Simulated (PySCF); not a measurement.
Compound: C4H7N4PSi.
SMILES with atom numbers: `[N:1]#[C:2][Si@:3]([NH2:4])([PH2:5])[n:6]1[cH:7][cH:8][n:9][cH:10]1`

Geometry (GFN2-xTB, Å), atoms numbered from 1 in this order:
```
atom  x, y, z in Å
N1    -2.6324    0.1341   -2.1713
C2    -1.9749    0.0491   -1.2378
Si3   -0.9958   -0.0650    0.3658
N4    -1.2766   -1.5146    1.2382
P5    -1.2744    1.6351    1.7917
N6     0.6591   -0.0896   -0.2009
C7     1.7513    0.4372    0.4462
C8     2.8377    0.1462   -0.3151
N9     2.4499   -0.5516   -1.4227
C10    1.1651   -0.6734   -1.3265
H11   -1.0139   -2.4118    0.8635
H12   -2.0523   -1.5973    1.8735
H13   -2.6480    1.7037    1.6292
H14   -1.0485    2.6293    0.8517
H15    1.6415    0.9606    1.3753
H16    3.8686    0.3859   -0.1500
H17    0.5366   -1.1659   -2.0409
```

Definitions: NICS(0) = −σiso at the ring centroid; NICS(1) = −σiso and NICS(1)zz = −σzz at ±1 Å along the ring normal z. Level: GIAO PBE0/pcSseg-1 (PySCF, non-relativistic, gas phase) on the GFN2-xTB geometry, one conformer.

Ring bond lengths (Å), with Mayer bond orders in brackets: N6–C7 1.374 (1.10), C7–C8 1.358 (1.58), C8–N9 1.365 (1.31), N9–C10 1.294 (1.67), C10–N6 1.365 (1.12).

Question: What do the NICS probes read (ppm)?

Answer: 
```
           ring                                                 type  NICS(0)  NICS(1), two faces  NICS(1)zz, two faces  rms pucker (Å)  centre to ring atoms, mean (Å)
N6–C7–C8–N9–C10  5-membered ring with 2 N; formal bonds all aromatic    -12.5       -11.1 / -11.4         -29.8 / -30.5            0.00                            1.15
```

Question: What can be read from them?

Answer: 
- N6–C7–C8–N9–C10: mean NICS(1)zz -30.2 ppm, shielded. For a flat ring without four-coordinate atoms the NICS criterion counts such a value as aromatic.

Question: What does the geometric index give? HOMA = 1 − mean of α(R − Ropt)² over the ring bonds, with Krygowski's 1993 parameters (CC: Ropt 1.388 Å, α 257.7 Å⁻²; CN: Ropt 1.334 Å, α 93.52 Å⁻²).

Answer: 
- N6–C7–C8–N9–C10: HOMA 0.86; the largest term is that of C7–C8, α(R − Ropt)² = 0.23. The geometric and the magnetic index point the same way.

Question: What is the mean of the two in-plane components of NICS at the first NICS(1) probe listed for ring N6–C7–C8–N9–C10, 1 Å off the ring?

Answer: The isotropic value is a third of the trace: (3 × -11.1 − (-29.8))/2 = -1.7 ppm.

Timing: the PBE0/pcSseg-1 NMR shielding run behind this (17 atoms in its input) took 2.7 min (wall time) on one thread (processor not recorded).
